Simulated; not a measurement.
Fractional charge and spin in the 7s shell of thorium: the spin-up occupation runs from 0 to 1 and the spin-down occupation from 0 to 1; the fullest corner is Th, [Rn] 6d(up 1, down 1) 7s(up 1, down 1). All-electron calculation, scalar-relativistic Kohn-Sham, PBE, spin-polarised, spherical densities, finite nucleus; Fermi nuclear charge, rms radius of each element as measured or else 0.836 A^(1/3) + 0.57 fm. Program: a radial shooting solver on a logarithmic mesh with Libxc functionals. Energy (eV) minus the two flat planes that join the four corners (they meet along the diagonal where the two added fractions sum to one electron); zero is where a piecewise linear energy would lie.

down \ up       0    0.25     0.5    0.75       1
0           0.000  -0.493  -0.654  -0.488   0.000
0.25       -0.493  -0.612  -0.406   0.119  -0.444
0.5        -0.654  -0.406   0.160  -0.367  -0.588
0.75       -0.488   0.119  -0.367  -0.551  -0.437
1           0.000  -0.444  -0.588  -0.437   0.000

Corners above the fullest one (they belong to Th+ and the next ion): (up 1, down 0) 6.719 eV, (up 0, down 1) 6.719 eV, (up 0, down 0) 19.050 eV. With half an added electron in each spin the energy lies 0.160 eV from the planes, and with half an added electron in spin up alone -0.654 eV. The planes are only a guide here: the flat-plane condition holds for ground states with one frontier orbital, while this shell lies below other occupied shells, so the corners above the fullest one are inner-hole states and not the ground states of those ions.

Cost: 15 timed runs behind this took 0.3 to 2.9 s of wall time each (median 0.32 s), on one thread (processor not recorded).
